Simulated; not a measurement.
Consider the redistribution: `CC(S)[SiH2]F` + `OBN[SiH2]O` → `O[SiH2]N[SiH2]F` + `CC(S)BO`.

Computed with an electronic-structure code on PBE0-D4/def2-TZVP structures; ΔE is electronic, products minus reactants. CCSD(T)/CBS is the MP2 limit (def2-TZVPP, def2-QZVPP) plus CCSD(T) − MP2 in def2-TZVPP, frozen cores. DFT in def2-TZVPP. B3LYP here is the variant with VWN-RPA as its local correlation; programs differ in this. One conformer a species, not always the lowest.

```json
{"level": "PBE-D4", "ΔE (kJ/mol)": "31.2", "difference from CCSD(T)/CBS": "6.7"}
{"level": "PBE0-D4", "ΔE (kJ/mol)": "29.9", "difference from CCSD(T)/CBS": "5.4"}
{"level": "B3LYP-D4", "ΔE (kJ/mol)": "28.0", "difference from CCSD(T)/CBS": "3.5"}
{"level": "ωB97X-V", "ΔE (kJ/mol)": "26.4", "difference from CCSD(T)/CBS": "1.9"}
{"level": "B2PLYP", "ΔE (kJ/mol)": "25.4", "difference from CCSD(T)/CBS": "0.9"}
{"level": "PBE", "ΔE (kJ/mol)": "30.7", "difference from CCSD(T)/CBS": "6.2"}
{"level": "r2SCAN", "ΔE (kJ/mol)": "27.5", "difference from CCSD(T)/CBS": "3.0"}
{"level": "PBE0", "ΔE (kJ/mol)": "29.4", "difference from CCSD(T)/CBS": "4.9"}
{"level": "B3LYP", "ΔE (kJ/mol)": "27.1", "difference from CCSD(T)/CBS": "2.6"}
{"level": "MP2/def2-TZVPP", "ΔE (kJ/mol)": "23.7", "difference from CCSD(T)/CBS": "-0.8"}
{"level": "SCS-MP2/def2-TZVPP", "ΔE (kJ/mol)": "22.6", "difference from CCSD(T)/CBS": "-1.9"}
{"level": "CCSD/def2-TZVPP", "ΔE (kJ/mol)": "23.1", "difference from CCSD(T)/CBS": "-1.4"}
{"level": "HF/def2-QZVPP", "ΔE (kJ/mol)": "21.7", "difference from CCSD(T)/CBS": "-2.8"}
{"level": "MP2/def2-QZVPP", "ΔE (kJ/mol)": "24.1", "difference from CCSD(T)/CBS": "-0.4"}
{"level": "SCS-MP2/def2-QZVPP", "ΔE (kJ/mol)": "22.9", "difference from CCSD(T)/CBS": "-1.6"}
{"level": "HF/CBS(def2)", "ΔE (kJ/mol)": "21.6", "difference from CCSD(T)/CBS": "-2.9"}
{"level": "CCSD(T)/CBS", "ΔE (kJ/mol)": "24.5", "difference from CCSD(T)/CBS": "0"}
```

Largest T1 diagnostic among the species: 0.012.

CCSD(T)/CBS has its own doubt, a few kJ/mol and more with outer-core shells, so smaller differences from it don't rank the levels.

Wall times of runs on species here (11 to 12 atoms): PBE-D4/def2-TZVPP single point (4 runs), 2.1 to 3.2 s each; PBE0-D4/def2-TZVPP single point (4 runs), 2.4 to 3.8 s each; wB97X-V/def2-TZVPP single point (4 runs), 3.9 to 9.5 s each; MP2/def2-QZVPP single point (4 runs), 16 to 28 s each; PBE0-D4/def2-TZVP vibrational analysis (3 runs), 1.7 to 3.4 min each; CCSD(T)/def2-TZVPP single point (4 runs), 87 s to 3.6 min each. They ran on 4 threads of Arm Neoverse V1 or virtual AMD Turin. The hosts were shared, so the times are rough. The program was a development build.
